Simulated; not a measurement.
Values are calculated unless marked as measured or tabulated.
All-electron atom: U9+ in [Hg] 6p3.

Code: a radial shooting solver on a logarithmic mesh with Libxc functionals. Model: Dirac Kohn-Sham, LB94 model potential, spin-unpolarised, spherical densities, finite nucleus; open shells fill j = l - 1/2 first; Fermi nuclear charge, rms radius 5.8571 fm.

Energy parts (hartree):
part                   energy
kinetic            34391.3576
electron-nucleus  -72056.7605
Hartree            10093.1405
(The LB94 potential has no energy functional, so no total or exchange-correlation energy is given.)

Orbitals (lengths in bohr, moments of r in powers of bohr; <r^-3> diverges for s and p1/2):
orbital  occ.  eigenvalue (hartree)  <r^-3>      <r>       <r^4>      <r^2>
1s1/2       2             -4267.726       -  0.01364   1.953e-07  0.0002614
2s1/2       2             -801.9274       -  0.05646  0.00002646   0.003848
2p1/2       2             -774.8894       -  0.04566  0.00001506   0.002644
2p3/2       4             -633.2470   35530  0.05589  0.00002851   0.003808
3s1/2       2             -206.4626       -   0.1470   0.0009400    0.02488
3p1/2       2             -193.8364       -   0.1380   0.0007946    0.02231
3p3/2       4             -161.2329    8805   0.1563    0.001262    0.02841
3d3/2       4             -140.7289    1569   0.1348   0.0007994    0.02132
3d5/2       6             -134.1049    1207   0.1402   0.0009129    0.02294
4s1/2       2             -56.31840       -   0.3202     0.01922     0.1158
4p1/2       2             -50.58584       -   0.3182     0.01950     0.1153
4p3/2       4             -42.13129    2303   0.3547     0.02967     0.1428
4d3/2       4             -32.84278   386.8   0.3513     0.03109     0.1421
4d5/2       6             -31.28293   289.1   0.3622     0.03491     0.1508
4f5/2       6             -19.09841   71.89   0.3506     0.03685     0.1439
4f7/2       8             -18.68829   67.27   0.3560     0.03898     0.1482
5s1/2       2             -16.31394       -   0.6629      0.3380     0.4914
5p1/2       2             -14.06478       -   0.6879      0.4017     0.5315
5p3/2       4             -11.99486   560.5   0.7655      0.6111     0.6568
5d3/2       4              -8.64514   79.55   0.8471      0.9704     0.8116
5d5/2       6              -8.32940   58.78   0.8723       1.088     0.8600
6s1/2       2              -6.16784       -    1.345       5.497      2.007
6p1/2       2              -5.39836       -    1.441       7.311      2.307
6p3/2       1              -4.89407   139.2    1.580       10.45      2.770

The highest occupied level is 6p3/2 at -133.17 eV. Summed over all electrons, <r^2> = 29.49 bohr^2, which gives a Langevin (diamagnetic) susceptibility term of -23.4 x 10^-6 cm^3/mol. For comparison, the ionisation energy in NIST's Atomic Spectra Database is 129 eV (theoretical). In exact Kohn-Sham theory the highest level is minus the ionisation energy; the functional's error, spin-orbit coupling or QED terms that a run lacks, the filling of open shells and the uncertainty of a tabulated value can all part the two. The electron density at the nucleus is 6.143e+06 e/bohr^3. The density falls to 0.001 e/bohr^3 at r = 2.82 bohr.

Beside tabulated values, note that spin-unpolarised runs miss the spin-polarisation part of the exchange energy of open shells.

Cost: the calculation behind this took 0.36 s of wall time on one thread (processor not recorded).
